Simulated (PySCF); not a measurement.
C5H13AlO.
Structure used (PBE0-D3(BJ)/def2-SVP), in Å, numbered top down from 1:
```xyz
20
C5H13AlO angstrom
C      1.0718    0.5099   -1.6508
C      1.5540    0.1273   -0.4565
C      2.8948    0.6297    0.0067
Al     0.4734   -1.0816    0.6967
O     -1.3527   -0.3868    0.2866
C     -2.3550   -1.1015   -0.4147
C     -1.6540    0.9759    0.5371
H      0.1048    0.1592   -2.0360
H      1.6240    1.1856   -2.3221
H      2.8103    1.1612    0.9703
H      3.3695    1.3109   -0.7210
H      3.5932   -0.2061    0.1869
H      0.2200   -2.5939    0.2221
H      0.5632   -0.7757    2.2721
H     -3.2927   -1.0994    0.1636
H     -2.5256   -0.6440   -1.4030
H     -1.9913   -2.1284   -0.5370
H     -0.8137    1.4008    1.0992
H     -2.5769    1.0504    1.1338
H     -1.7663    1.5214   -0.4129
```

Level of theory: PySCF 2.14.0, density-fitted response routines, TDDFT PBE0/def2-SVPD, vertical, gas phase, core orbitals frozen in the response.

Transition dipole moments from the ground state, in atomic units and in the frame of the coordinates above (overall signs are arbitrary), for the states with f of 0.002 or more among the lowest 8:

| state | E (hartree) | μx | μy | μz |
| --- | --- | --- | --- | --- |
| S2 | 0.2172 | 0.112 | 0.302 | -0.393 |
| S3 | 0.2268 | 0.213 | -0.254 | 0.304 |
| S4 | 0.2305 | 0.349 | 0.069 | -0.264 |
| S5 | 0.2369 | 0.059 | 0.204 | 0.235 |
| S6 | 0.2405 | 0.064 | -0.116 | 0.176 |
| S7 | 0.2463 | -0.156 | 0.369 | -0.678 |
| S8 | 0.2528 | 0.092 | -0.428 | -0.119 |

Question: Work out the oscillator strengths.

Answer: f = (2/3) ΔE |μ|² with ΔE in hartree (27.2114 eV).

```
state  |μ|² (au)  |μ| (D)      f
   S2      0.258     1.29  0.037
   S3      0.202     1.14  0.031
   S4      0.196     1.13  0.030
   S5      0.100     0.80  0.016
   S6      0.049     0.56  0.008
   S7      0.620     2.00  0.102
   S8      0.205     1.15  0.035
```

Question: Which bond between heavy atoms lies closest to the direction of the S7 transition dipole?

Answer: C1–C2, at 14° from it; next C2–Al4 at 47°.

Question: What angle do the transition dipoles of S2 and S8 make?

Answer: |cos θ| = |μa·μb| / (|μa| |μb|) = 0.31, so θ ≈ 72° (taken between 0 and 90°, since the signs are arbitrary).

Question: How is the summed strength of these states shared among x, y and z?

Answer: (2/3) Σ ΔE μα² gives 0.034 for x, 0.086 for y and 0.138 for z, 0.258 in all.

Question: What peak molar absorption coefficient would the strongest computed level give as a lone Gaussian band 0.5 eV wide at half height?

Answer: ε(max) = 2.175×10⁸ f / FWHM, with the width in cm⁻¹. S7: 2.175×10⁸ × 0.1018 / 4033 ≈ 5500 L mol⁻¹ cm⁻¹.

All these states lie below the vertical ionisation energy of 8.63 eV (ΔSCF).

One conformer stands for the species.

Time and hardware: the TDDFT PBE0/def2-SVPD run behind this (20 atoms in its input) needed 5 min of wall time on one thread of Arm Neoverse V1, with a peak memory of 1.1 GiB. The host was shared with other jobs.
